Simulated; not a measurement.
Reaction (formal exchange of groups at a C–F bond): `FC[S][GaH2]` + CH₄ → `CC[S][GaH2]` + H–F

Computed with an electronic-structure code on PBE0-D4/def2-TZVP structures; ΔE is electronic, products minus reactants. CCSD(T)/CBS is the MP2 limit (def2-TZVPP, def2-QZVPP) plus CCSD(T) − MP2 in def2-TZVPP, frozen cores. This one scheme is used for every species. Functionals use def2-TZVPP. HSE06 is defined as in plane-wave codes. For Ga outer-core shells are correlated without core-valence functions, which leaves a few kJ/mol of doubt a bond. Scalar relativity is left out up to krypton. One conformer a species, not always the lowest.

Is it downhill or uphill in electronic energy at CCSD(T)/CBS, and by how much? (Best estimate.)

Computed: Downhill: ΔE = -46.0 kJ/mol.

What do these levels give: LDA (SPW92), PBE-D4, r2SCAN-D4, HSE06-D4, BLYP, r2SCAN0, RPA@PBE/def2-TZVPP, HF/def2-SVP, CCSD(T)/def2-SVP, HF/def2-TZVPP, MP2/def2-TZVPP, MP2/def2-QZVPP? (An estimate is asked.)

Computed: LDA (SPW92) -34.4, PBE-D4 -30.8, r2SCAN-D4 -27.8, HSE06-D4 -36.5, BLYP -13.3, r2SCAN0 -32.4, RPA@PBE/def2-TZVPP -36.4, HF/def2-SVP -16.2, CCSD(T)/def2-SVP -32.8, HF/def2-TZVPP -21.1, MP2/def2-TZVPP -51.1, MP2/def2-QZVPP -53.8 kJ/mol.

Largest T1 diagnostic among the species: 0.013.

From PBE to PBE0 (25 % exact exchange), in def2-TZVPP and without D4, ΔE moves by −6.5 kJ/mol. Leaving LDA and LC-ωPBE aside and taking each functional with its dispersion term where it has one, the values, not all of them listed here, spread over 18.3 kJ/mol, from PBE-QIDH to BLYP-D4. LDA lies −8.9 kJ/mol from PBE without D4.

Wall times of runs on species here (2 to 11 atoms): BLYP-D4/def2-TZVPP single point (4 runs), 0.15 to 1.5 s each on 2 to 4 threads; CCSD(T)/def2-SVP single point (4 runs), 0.15 to 4.2 s each on 2 to 4 threads; MP2/def2-QZVPP single point (2 runs), 11 to 19 s each on 4 threads; PBE0-D4/def2-TZVP vibrational analysis (4 runs), 1.2 s to 1.9 min each on 2 to 4 threads. They ran on Arm Neoverse V2 or Intel Xeon Platinum 8488C (where recorded). Some hosts were shared, so the times are rough. The program was a development build.
